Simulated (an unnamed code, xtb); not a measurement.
Final energies of C3H11Si3 (drawn as C1[SiH]C[SiH2]C[SiH2]1), multiplicity 2 in kcal/mol relative to the start "every atom displaced at random, sigma 0.10 A", each level at its own relaxed geometry (xtb for GFN2-xTB, else the unnamed code in def2-SVP; the unnamed code runs unrestricted). A few starts can't show that the lowest structure is among them.

GFN2-xTB has no spin polarisation.

B3LYP (VWN5) started from a stationary point reached with GFN2-xTB; PBE started from a stationary point reached with GFN2-xTB, and so inherits that basin.

The structure taken as zero, at B3LYP (VWN5)/def2-SVP:

```xyz
17

C      0.1963     0.5521    -1.8390
Si     1.7207    -0.2644    -1.0498
C      1.1841    -1.4953     0.2956
Si     0.0439    -0.7336     1.6117
C     -1.4262     0.1137     0.7690
Si    -0.9690     1.3658    -0.5773
H     -0.3738    -0.2126    -2.3977
H      0.5213     1.3057    -2.5774
H      2.5974     0.7931    -0.4412
H      0.6526    -2.3400    -0.1795
H      2.0775    -1.9199     0.7858
H      0.8133     0.2718     2.4068
H     -0.4414    -1.7899     2.5566
H     -2.0647    -0.6672     0.3155
H     -2.0452     0.6139     1.5352
H     -0.2806     2.5392     0.0427
H     -2.2061     1.8677    -1.2570
```
Charge 0, spin multiplicity 2.

```json
[
 {"start": "every atom displaced at random, sigma 0.10 A", "ends at B3LYP (VWN5) as": "same bonds (Cs)", "GFN2-xTB": "0.0", "PBE": "0.0", "B3LYP (VWN5)": "0.0"},
 {"start": "positions of C1 and Si4 exchanged", "ends at B3LYP (VWN5) as": "C1C[SiH][SiH2][SiH2]C1 (C1)", "GFN2-xTB": "-0.4", "PBE": "15.0", "B3LYP (VWN5)": "18.6"}
]
```
